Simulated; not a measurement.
Results of a calculation; reference values are marked as such.
Coulomb parameter of the 6d shell of the seaborgium ion Sg2+ in the model configuration [Rn] 5f14 6d2 7s1 7p1, as a second difference U = [E(n + 1) + E(n - 1) - 2 E(n)] / (1)^2 with all orbitals relaxed. "Bare": the charge of the atom changes with n. "Screened": the 7p shell takes up the change at fixed total charge, which measures U(6d,6d) + U(7p,7p) - 2 U(6d,7p). Level of theory: scalar-relativistic Kohn-Sham, LDA (Slater exchange, Perdew-Wang correlation), spin-unpolarised, spherical densities, point nucleus (a radial shooting solver on a logarithmic mesh with Libxc functionals). Estimate both.

Answer. U(bare) = 10.069 eV, U(screened by 7p) = 1.405 eV, against the Slater integral F0(6d,6d) = 12.344 eV with frozen orbitals.

Run times: 5 timed runs behind this needed 0.23 to 0.25 s of wall time each (median 0.23 s), on one thread (processor not recorded).
